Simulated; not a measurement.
Results of a calculation; reference values are marked as such.
Th+, 89 electrons, occupied as [Rn] 6d1 7s2. Code: a radial shooting solver on a logarithmic mesh with Libxc functionals. Model: scalar-relativistic Kohn-Sham, MS2 meta-GGA, spin-unpolarised, spherical densities, finite nucleus; meta-GGA in the generalised Kohn-Sham scheme; Fermi nuclear charge, rms radius 5.7848 fm.

Radial electron density D(r) = 4 pi r^2 rho(r):

r (bohr)   D(r) (e/bohr)
0.0008972          17.00
0.001053           21.05
0.001236           25.95
0.001438           31.46
0.001688           38.28
0.001981           46.20
0.002324           55.24
0.002706           64.78
0.003176           75.67
0.003727           87.09
0.004373           98.52
0.005091           108.8
0.005974           118.1
0.007011           125.0
0.008228           128.7
0.009578           128.8
0.01124            125.8
0.01319            120.7
0.01548            115.6
0.01802            113.6
0.02115            117.1
0.02482            127.9
0.02912            144.4
0.0339             161.3
0.03978            173.6
0.04669            174.6
0.05479            163.7
0.06378            148.6
0.07485            138.9
0.08784            143.6
0.1031             158.7
0.12               168.2
0.1408             158.8
0.1653             131.4
0.1939             106.3
0.2258             101.6
0.2649             113.2
0.3109             119.5
0.3648             104.2
0.4247             76.49
0.4984             51.64
0.5849             40.20
0.6864             36.38
0.7991             31.64
0.9377             23.63
1.1                16.10
1.291              11.49
1.503              9.082
1.764              7.030
2.07               4.911
2.43               3.141
2.828              2.056
3.319              1.391
3.895             0.9308
4.571             0.5416
5.321             0.2608
6.245            0.09186
7.328            0.02350
8.6             0.004160
10.01          0.0005465

D(r) has 4 maxima, at r = 0.00898, 0.0438, 0.122, 0.304 bohr, and minima at 0.0179, 0.0773, 0.217 bohr, inside which lie 1.85, 10.88, 30.17 electrons.

The calculation behind this took 0.19 s of wall time on one thread (processor not recorded).
